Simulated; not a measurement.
A set of 12 reactions (group exchange), with CCSD(T)/CBS values in kJ/mol:

```json
{"reaction": "`C=C([SeH])[SiH2]F` + CH₄ → `C=C(C)[SiH2]F` + H₂Se", "ΔE": "9.9"}
{"reaction": "`[OH][In]([Cl])[O][SiH3]` + `C=C(C)[SiH3]` → `C=C(C)[SiH2][SiH3]` + `[OH][In]([OH])[Cl]`", "ΔE": "97.3"}
{"reaction": "`[SeH][SiH]1BC1` + `N=C=C[SiH3]` → `N=C=C([SiH3])[SeH]` + `B1C[SiH2]1`", "ΔE": "115.1"}
{"reaction": "`[AlH2][SiH2][SiH3]` + `BC[SiH2]Cl` → `BC([SiH3])[SiH2]Cl` + `[AlH2][SiH3]`", "ΔE": "-5.8"}
{"reaction": "`[F][GeH2][Cl]` + `[Cl][GeH3]` → `[Cl][GeH2][GeH2][Cl]` + H–F", "ΔE": "27.5"}
{"reaction": "`[NH2][InH][Cl]` + `[AlH3]` → `[AlH2][InH][Cl]` + NH₃", "ΔE": "-38.5"}
{"reaction": "`FBSCF` + `CC#N` → `N#CBF` + `CSCF`", "ΔE": "73.9"}
{"reaction": "`O[SiH](S)[SiH2][SiH3]` + `[AlH3]` → `[AlH2][SiH2][SiH3]` + `O[SiH2]S`", "ΔE": "-15.9"}
{"reaction": "`F[SiH2]C(F)Cl` + BH₃ → `B[SiH2]C(F)Cl` + H–F", "ΔE": "142.4"}
{"reaction": "`CCC(=N)N` + BH₃ → `BCC(=N)N` + CH₄", "ΔE": "-54.6"}
{"reaction": "`N[SiH](Cl)O[SiH3]` + `C/N=C/S` → `[SiH3]/N=C\\S` + `CO[SiH](N)Cl`", "ΔE": "101.4"}
{"reaction": "`[SiH3][O][GaH2]` + `CCOC=O` → `CC[O][GaH2]` + `O=CO[SiH3]`", "ΔE": "42.7"}
```

Isolated molecules relaxed with PBE0-D4/def2-TZVP; ΔE leaves out vibrations. CCSD(T)/CBS is the MP2 limit (def2-TZVPP, def2-QZVPP) plus CCSD(T) − MP2 in def2-TZVPP, frozen cores. This one scheme is used for every species. Double bonds are as drawn, so ΔE can hold a change between cis and trans. Functionals use def2-TZVPP. B3LYP here is the variant with VWN-RPA as its local correlation; programs differ in this. def2 core potentials past Kr. For Ga, Ge, In, Se outer-core shells are correlated without core-valence functions, which leaves a few kJ/mol of doubt a bond. Scalar relativity is left out up to krypton. One conformer a species, not always the lowest.

Task: Give the mean, mean absolute and largest difference (level minus CCSD(T)/CBS, kJ/mol) for: PBE-D4, PBE0-D4, B2PLYP, PBE, r2SCAN, PBE0, B3LYP, HF/def2-TZVPP, MP2/def2-TZVPP, SCS-MP2/def2-TZVPP, CCSD/def2-TZVPP, HF/def2-QZVPP, SCS-MP2/def2-QZVPP, HF/CBS(def2). (Best estimate.)

Result: The calculation gave: 
```csv
level,mean,mean absolute,largest
PBE-D4,-6.3,10.6,-32.0
PBE0-D4,-4.1,7.5,-21.5
B2PLYP,2.1,4.0,14.5
PBE,-5.4,10.9,-29.9
r2SCAN,0.0,6.5,12.2
PBE0,-3.3,8.2,-19.4
B3LYP,1.1,6.0,16.3
HF/def2-TZVPP,8.8,12.6,35.9
MP2/def2-TZVPP,2.0,3.8,7.4
SCS-MP2/def2-TZVPP,3.5,6.0,13.6
CCSD/def2-TZVPP,1.0,3.2,8.5
HF/def2-QZVPP,9.4,13.7,38.5
SCS-MP2/def2-QZVPP,3.7,5.9,13.4
HF/CBS(def2),9.5,13.8,38.8
```

The largest T1 diagnostic in the set is 0.016, for `[OH][In]([OH])[Cl]` (customary mark 0.02).

CCSD(T)/CBS is a level of theory with its own doubt, and the functionals carry their triple-zeta basis error, so these figures describe this set and don't rank the functionals.

Wall times of runs on species here (2 to 15 atoms): PBE-D4/def2-TZVPP single point (43 runs), 0.2 to 4.6 s each on 2 to 4 threads, plus one NVIDIA H100 GPU for one of the runs; CCSD(T)/def2-QZVPP single point (10 runs), 0.75 to 35 s each on 2 to 4 threads, plus one NVIDIA H100 GPU for 3 of the runs; PBE0-D4/def2-TZVP relaxation (43 runs), 0.76 s to 3.7 min each on 2 to 4 threads, plus one NVIDIA H100 GPU for one of the runs; PBE0-D4/def2-TZVP vibrational analysis (35 runs), 1.2 s to 4.9 min each on 2 to 4 threads, plus one NVIDIA H100 GPU for one of the runs. They ran on various AMD EPYC, Arm Neoverse and Intel Xeon processors (where recorded). Some hosts and some GPUs were shared with other jobs. The program was a development build.
